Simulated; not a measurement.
# Cost against result

Saddle point of C2H10SSi, singlet (C₂H₈Si (CC[SiH3]) + H₂S → SiH₄S ([SiH3][SH]) + C₂H₆ (CC); bonds formed: Si1–S8, C2–H7; bonds broken: Si1–C2, H7–S8), PBE0-D4/def2-TZVP structure:

```xyz
14
angstrom
Si 0.0170 0.1030 1.3887
C 0.4959 -0.2073 -0.6953
C -0.5500 -1.1850 -1.1926
H 1.0387 0.7250 2.2596
H -1.4290 0.1059 1.6998
H 0.3596 -1.3620 1.4948
H 0.0607 0.9071 -0.1735
S -0.5028 2.4668 0.5573
H 0.7613 0.5058 -1.4890
H 1.4410 -0.6664 -0.3952
H -0.7757 -1.9452 -0.4422
H -1.4769 -0.6638 -1.4417
H -0.2033 -1.6975 -2.0926
H 0.7634 2.9135 0.5220
```

Barriers are electronic and count from the start structure reached by relaxing down the imaginary mode.

Program: an electronic-structure code. Basis: as named in each row. Cores are frozen in the correlated methods. B3LYP uses VWN-RPA correlation. Extrapolation: Hartree–Fock as exp(−7.88 √X), correlation as X^−2.97.

Times are rough, for one single point on 8 threads of a shared host (Intel Xeon 6975P-C).

The estimate by CCSD(T) at an estimated basis limit (MP2 extrapolated from triple and quadruple zeta, plus CCSD(T) − MP2 in triple zeta) is 54.91 kcal/mol.

```tsv
method	basis	time (s)	barrier (kcal/mol)	method less estimate
HF	STO-3G	under 1	136.97	82.06
PBE-D4	STO-3G	under 1	85.86	30.95
SPW92	def2-SVP	under 1	39.88	-15.04
B3LYP-D4	6-31G	under 1	59.84	4.92
PBE-D4	def2-SVP	under 1	47.02	-7.90
PBE0-D4	def2-SVP	under 1	51.65	-3.26
SPW92	def2-TZVPP	under 1	38.46	-16.46
BLYP-D4	def2-TZVPP	under 1	51.14	-3.77
PBE-D4	def2-TZVPP	under 1	45.23	-9.68
B3LYP-D4	def2-TZVPP	1	54.32	-0.59
BHLYP-D4	def2-TZVPP	1	59.54	4.63
PBE0-D4	def2-TZVPP	1	49.50	-5.41
wB97M-V	def2-SVP	1	56.66	1.75
r2SCAN-D4	def2-TZVPP	1	48.65	-6.26
CAM-B3LYP-D4	def2-TZVPP	1	57.18	2.27
CCSD(T)	def2-SVP	2	64.32	9.41
r2SCAN0-D4	def2-TZVPP	2	51.53	-3.38
RPA on PBE	def2-TZVPP	2	57.49	2.57
B2PLYP	def2-TZVPP	2	56.30	1.38
PBE-QIDH	def2-TZVPP	2	53.06	-1.85
B97M-V	def2-TZVPP	3	53.73	-1.18
wB97X-V	def2-TZVPP	3	56.36	1.44
wB97M-V	def2-TZVPP	3	54.79	-0.12
MP2	def2-QZVPP	10	52.69	-2.23
CCSD(T)	def2-TZVPP	25	56.68	1.76
```

All methods are single points on the PBE0-D4 structures.

T1 diagnostic: at most 0.012.

Labels in which every atom is bracketed show which atoms are joined, not bond orders.
